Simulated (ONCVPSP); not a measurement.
**PBE ONCV dataset for promethium, scalar-relativistic all-electron reference.**

- Element: Pm (Z = 61)
- Generator: ONCVPSP 4.0.1
- Type: optimised norm-conserving Vanderbilt (ONCV)
- Functional: PBE
- Relativity: scalar-relativistic
- Frozen core: [Kr] 4d10
- Valence charge: 15
- Reference configuration: 4f5 5s2 5p6 (charge +2)
- Partial waves: 5s: rc 1.75 bohr, ncon 4, nbas 7, qcut 8.2 1/bohr, 1 projector; 5p: rc 2.55 bohr, ncon 4, nbas 7, qcut 6.6 1/bohr, 2 projectors, debl 0.7 Ha; d scattering state at 0.02 Ha: rc 2.10 bohr, ncon 4, nbas 8, qcut 4.1 1/bohr, 2 projectors, debl 3.5 Ha; 4f: rc 1.00 bohr, ncon 4, nbas 9, qcut 20.6 1/bohr, 3 projectors, debl 2.3 Ha
- Local potential: polynomial inside 0.80 bohr (lpopt 3, dvloc0 -1 Ha)
- Core correction: none

All-electron outer shells of the reference configuration (PBE, scalar-relativistic, ld1.x):

| shell | level (eV) | outermost node (bohr) | outermost maximum (bohr) |
| --- | --- | --- | --- |
| 5p | -35.77 | 0.75 | 1.46 |
| 4f | -15.19 | – | 0.64 |

Problem. Is a potential produced?

Solution. No. ONCVPSP 4.0.1 stopped with "ERROR pspot: first pseudo wave function has node, program will stop": the optimised pseudo-wave of the first projector has a node, so the radial equation cannot be inverted for a potential. It happened in the s channel.

The ONCVPSP run behind this lasted 0.25 s of wall time on one thread (processor not recorded).
